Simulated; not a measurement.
Ideal-gas functions of CH4AlF2N, SMILES `C[NH][Al]([F])[F]` at 800 K and 1 bar, from a frequency run at PBE0-D4/def2-TZVP.

Molar mass 95.03 g/mol, point group Cs (symmetry number 1), electronic degeneracy 1, moments of inertia 80.437, 189.633, 266.905 u Å². Harmonic wavenumbers (cm⁻¹, unscaled): 117, 123, 155, 234, 285, 329, 511, 650, 871, 929, 1091, 1145, 1162, 1403, 1464, 1489, 1517, 3018, 3067, 3119, 3619.

Use S(trans) = R[1.5 ln M + 2.5 ln T − 1.1517]; rotational temperatures θ = 24.2544 K / I; S(rot) = R[ln(√π/σ · √(T³/θAθBθC)) + 1.5]; for each mode x = 1.438777 ν̃/T, S = R[x/(eˣ − 1) − ln(1 − e⁻ˣ)] and H = RT x/(eˣ − 1); 1 cm⁻¹ = 0.0119627 kJ/mol; R = 8.31446 J/(mol·K).

Q: By hand: the entropy, in J/(mol·K).

A: Translation 186.2. Rotation: θ = 0.3015, 0.1279, 0.0909 K, giving 124.1. Vibration, mode by mode: 21.29, 20.87, 18.96, 15.57, 13.96, 12.80, 9.30, 7.47, 5.38, 4.95, 3.93, 3.64, 3.55, 2.52, 2.32, 2.23, 2.15, 0.24, 0.22, 0.20, 0.09, in all 151.7. Electronic 0.0. Sum 462.0 J/(mol·K).

Q: By hand: H − E and G − E in kJ/mol, counted from the electronic energy.

A: Zero-point energy ½ × 26298 × 0.0119627 = 157.3; thermal vibration 57.9; translation, rotation and pV give 4 RT = 26.6. H − E = 241.8 kJ/mol, and G − E = 241.8 − 800 × 462.0/1000 = -127.8 kJ/mol.

Vibration gives 33 % of the entropy, 42.2 J/(mol·K) of it from the modes under 150 cm⁻¹: soft modes count most, and the harmonic formula is weakest for them. The sum counts one conformer and one mirror image; others add a mixing term.

Wall-clock times of runs on this molecule (9 atoms): PBE0-D4/def2-TZVP relaxation, 49 s; PBE0-D4/def2-TZVP vibrational analysis, 3.8 min. They ran on 2 threads (processor not recorded). The program was a development build.
